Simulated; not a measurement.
`CSBO` and `C=CSBO` differ in one atom or group.

PBE0-D4/def2-TZVP geometries, multiplicity 1. Each molecule was computed in one conformer, which needn't be the lowest.

```
                             property  `CSBO`
  LUMO energy (B3LYP/def2-TZVPP) / eV   -0.14
   HOMO energy (PBE0/def2-TZVPP) / eV   -7.12
    LUMO energy (PBE/def2-TZVPP) / eV   -0.86
LUMO energy (ωB97M-V/def2-TZVPP) / eV    1.97
    HOMO energy (PBE/def2-TZVPP) / eV   -5.93
HOMO–LUMO gap (B3LYP/def2-TZVPP) / eV    6.73
```

(1) Give the same properties after the change, and the shifts. (Estimate.)

Results:

(1) The calculation gave: 
```tsv
property	`C=CSBO`	shift
LUMO energy (B3LYP/def2-TZVPP) / eV	-0.89	-0.75
HOMO energy (PBE0/def2-TZVPP) / eV	-6.75	0.37
LUMO energy (PBE/def2-TZVPP) / eV	-1.63	-0.77
LUMO energy (ωB97M-V/def2-TZVPP) / eV	1.31	-0.66
HOMO energy (PBE/def2-TZVPP) / eV	-5.72	0.21
HOMO–LUMO gap (B3LYP/def2-TZVPP) / eV	5.64	-1.09
```

With PBE0 the HOMO rises by 0.37 eV and the LUMO falls by 0.76 eV, so the gap narrows by about 1.13 eV. PBE moves the HOMO by 0.21 eV and ωB97M-V by 0.44 eV.

B3LYP here is the variant with VWN-RPA as its local correlation; programs differ in this.

Positive LUMOs are unbound, so they and the gaps depend on the basis.

Wall-clock times of runs on species here (9 to 10 atoms): PBE0-D4/def2-TZVPP single point (2 runs), 2.4 to 2.6 s each on 2 to 4 threads; PBE0-D4/def2-TZVP vibrational analysis, 1.7 min on 2 threads. They ran on Arm Neoverse V1 or Arm Neoverse V2. The hosts were shared, so the times are rough. The program was a development build.
